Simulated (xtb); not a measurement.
Ba, singlet (a lone atom; GFN2-xTB treats valence electrons only, so its total energies can't be compared with all-electron ones).

xtb was given this input:
```
$ xtb mol.xyz --gfn 2 --json

# file mol.xyz
1

Ba     0.00000000     0.00000000     0.00000000
```

Question: What does this run give for the total energy?

Answer: 
```
Quantity              Value
-------------  ------------
total energy   -0.433642 Ha
```
